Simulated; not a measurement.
Reaction (ligand exchange at the Al–C bond): `[CH3][Al]1[CH2][O]1` + NH₃ → `[NH2][Al]1[CH2][O]1` + CH₄

Isolated molecules relaxed with PBE0-D4/def2-TZVP; ΔE leaves out vibrations. CCSD(T)/CBS adds triple-zeta CCSD(T) − MP2 to the extrapolated MP2 energy (def2 sets, frozen cores). This one scheme is used for every species. DFT in def2-TZVPP. HSE06 is defined as in plane-wave codes. One conformer a species, not always the lowest.

`[CH3][Al]1[CH2][O]1`:

Z-matrix (Å, degrees):
```
C
Al 1 1.934
H 1 1.093 2 110.3
H 1 1.091 2 112.2 3 -121.0
H 1 1.094 2 110.1 3 118.6
C 2 1.883 1 171.7 3 132.2
O 2 1.707 1 139.6 3 -49.4
H 6 1.091 2 123.8 1 80.7
H 6 1.091 2 123.8 1 -83.4
```

NH₃:

```xyz
4

N    -0.279    0.018    0.033
H     0.035    0.523   -0.786
H     0.218    0.401    0.827
H     0.027   -0.942   -0.074
```

`[NH2][Al]1[CH2][O]1`:

Z-matrix (Å, degrees):
```
C
Al 1 1.875
O 1 1.494 2 59.5
H 1 1.091 2 123.8 3 -97.9
H 1 1.091 2 123.8 3 98.0
N 2 1.751 1 170.1 3 179.9
H 6 1.007 2 124.6 1 -180.0
H 6 1.006 2 124.7 1 0.0
```

CH₄:

```xyz
5

C     0.000    0.000    0.000
H    -0.395   -0.998    0.187
H     1.083   -0.011    0.116
H    -0.434    0.702    0.711
H    -0.254    0.307   -1.014
```

(1) Is it downhill or uphill in electronic energy at CCSD(T)/CBS, and by how much? (Best estimate.)

(2) What do these levels give: PBE-D4, HSE06-D4, B2PLYP, LC-ωPBE, HF/CBS(def2), MP2/CBS(def2)? (An estimate is asked.)

Largest T1 diagnostic among the species: 0.015.

## Answers

(1) Computed: Downhill: ΔE = -0.82 eV.

(2) Computed: PBE-D4 -0.74, HSE06-D4 -0.77, B2PLYP -0.86, LC-ωPBE -0.82, HF/CBS(def2) -0.93, MP2/CBS(def2) -0.85 eV.

Leaving LDA and LC-ωPBE aside and taking each functional with its dispersion term where it has one, the values, not all of them listed here, spread over 0.14 eV, from BHLYP-D4 to PBE-D4. At CCSD(T), def2-SVP lies −0.07 eV from the extrapolated value and def2-TZVPP −0.01 eV. In def2-TZVPP, CCSD(T) changes the Hartree–Fock value by +0.10 eV (the triples alone add +0.02 eV) and MP2 changes it by +0.07 eV.

Wall-clock times of runs on species here (4 to 9 atoms): CCSD(T)/def2-SVP single point (4 runs), 0.2 to 2.2 s each; PBE0-D4/def2-TZVPP single point (4 runs), 0.25 to 2.9 s each; PBE-D4/def2-TZVPP single point (4 runs), 0.3 to 2.4 s each; LC-wPBE/def2-TZVPP single point (3 runs), 0.75 to 2.5 s each; CCSD(T)/def2-TZVPP single point (4 runs), 0.55 to 52 s each; PBE0-D4/def2-TZVP vibrational analysis (4 runs), 1.7 to 96 s each. They ran on 2 threads of various AMD EPYC and Arm Neoverse processors (where recorded). Some hosts were shared, so the times are rough. The program was a development build.
